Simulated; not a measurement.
Problem. Coulomb parameter of the 4f shell of the thulium ion Tm+ in the model configuration [Xe] 4f12 5d1 6s1, as a second difference U = [E(n + 0.5) + E(n - 0.5) - 2 E(n)] / (0.5)^2 with all orbitals relaxed. "Bare": the charge of the atom changes with n. "Screened": the 5d shell takes up the change at fixed total charge, which measures U(4f,4f) + U(5d,5d) - 2 U(4f,5d). Calculated with a radial shooting solver on a logarithmic mesh with Libxc functionals: scalar-relativistic Kohn-Sham, PBE, spin-unpolarised, spherical densities, finite nucleus; Fermi nuclear charge, rms radius 5.2256 fm. Estimate both.

Solution. U(bare) = 16.102 eV, U(screened by 5d) = 5.404 eV, against the Slater integral F0(4f,4f) = 33.747 eV with frozen orbitals.

Run times: 5 timed runs behind this needed 0.15 to 0.17 s of wall time each (median 0.15 s), on one thread (processor not recorded).
